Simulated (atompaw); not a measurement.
PBE PAW (atompaw) dataset for Al, non-relativistic all-electron reference.

The input file (atompaw 4.2.0.5):

```
Al 13
GGA-PBE loggrid 1500 logderivrange -3 5 201
3 3 0 0 0 0
3 1 1
0 0 0
c
c
v
c
v
1
2.85 2.80 2.05 2.30
y
0.2
n
y
0.4
n
custom polynom2 7 10 vanderbiltortho sinc
bessel
1.70
2.85
2.85
2.85
PWSCFOUT
UPFDX 0.0125d0 UPFXMIN -7.d0 UPFZMESH 13.d0
END
```

Command:

```bash
atompaw < Al.input > Al.log
```

Resulting log (summary file):

```
[... start of the log left out ...]
   3  1      1.0000000E+00 -1.9990949E-01

 Total energy
   Total                    :     -484.44992812403581
   Valence                  :      -39.13920663959625

 PAW parameters:
       lmax =            1
         rc =    2.8697671141280092
        irc =         1077
   rc_shape =    2.8028195688591975
    rc_vloc =    2.0621498754188852
    rc_core =    2.3023095083796785
   Vloc: truncated form - Vps(r)=A.sin(qr)/r for r<rc
   Projector type: improved polynomial pseudization + Vanderbilt ortho.
   Sinc^2 compensation charge shape zeroed at   2.8028E+00

 Number of basis functions     4
 No.   n  nodes  l      Energy         Cp coeff         Occ
  1    3    2    0   -0.5681673E+00  0.4596353E+02  0.2000000E+01
  2  999    3    0    0.2000000E+00  0.1152515E+00  0.0000000E+00
  3    3    1    1   -0.1999095E+00 -0.3040164E+02  0.1000000E+01
  4  999    2    1    0.4000000E+00 -0.8888657E+00  0.0000000E+00

 Eigenvalues of overlap operator (in the basis of projectors):
    1       -4.44129527E+04
    2        2.63934344E-01
    3        3.84994559E-01
    4        2.53445102E+03

The overlap operator has at least one negative eigenvalue!
It might be not positive definite...
Program is stopping.
This probably means that your projectors are too similar
or that your PAW basis is incomplete.
Advice: try to change your input parameters (f.i. : reference energies).
```

The run stopped because the overlap operator built from these waves and projectors is not positive definite.

The run took about 0.3 s on one core of a shared server CPU.
